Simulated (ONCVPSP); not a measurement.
**Bi ONCV: all-electron and pseudo phase curves**

```json
{
 "Element": "bismuth (Bi)",
 "Generator": "ONCVPSP 4.0.1",
 "Type": "optimised norm-conserving Vanderbilt (ONCV)",
 "Functional": "PBE",
 "Relativity": "scalar-relativistic",
 "Frozen core": "[Kr] 4d10 4f14",
 "Valence charge": "23",
 "Reference configuration": "5s2 5p6 5d10 6s2 6p3",
 "Partial waves": "5s+6s: rc 1.55 bohr, ncon 4, nbas 8, qcut 9.6 1/bohr, 2 projectors; 5p+6p: rc 1.20 bohr, ncon 4, nbas 7, qcut 12.9 1/bohr, 2 projectors; 5d: rc 1.20 bohr, ncon 3, nbas 7, qcut 7.8 1/bohr, local",
 "Local potential": "the d channel",
 "Core correction": "Teter function fitted to the true core (icmod 2), fcfact 0.65"
}
```

The phase is arctan(r·R′/R) of the radial function R(r), unwrapped; energies in Ha, scanned from -7 to 5 Ha. A pole is an energy at which the radial function vanishes at the test radius. The pseudo phase is shifted by a multiple of π to meet the all-electron one at the reference energy, and phase errors are pseudo minus all-electron; the curves can meet again beyond the range given. Levels narrower than the energy grid can be missing from the lists of poles.

```tsv
channel	radius (bohr)	reference energy (Ha)	poles, all-electron	poles, pseudo	unbroken range about the reference energy with phases within 0.05 rad	phase error 1 Ha above the reference energy (rad)
s	1.57	-0.53	-5.61	-5.61	the whole range	+0.002
p	1.22	-0.17	-1.15	-1.15	the whole range	-0.000
d	1.22	-1.00	2.98	2.80	the whole range	-0.001
```

Phases in the d channel:

```csv
E (Ha),all-electron,pseudo
-6.96,1.202,1.196
-6.32,1.162,1.155
-5.68,1.109,1.101
-5.04,1.034,1.025
-4.40,0.923,0.913
-3.76,0.745,0.732
-3.12,0.440,0.425
-2.48,-0.051,-0.062
-1.84,-0.589,-0.593
-1.20,-0.959,-0.959
-0.56,-1.175,-1.175
0.08,-1.307,-1.309
0.72,-1.396,-1.399
1.36,-1.460,-1.465
2.00,-1.510,-1.517
2.64,-1.551,-1.561
3.28,-1.587,-1.600
3.92,-1.620,-1.638
4.56,-1.652,-1.676
```

Time and hardware: the ONCVPSP run behind this took 4 s on one thread (processor not recorded).
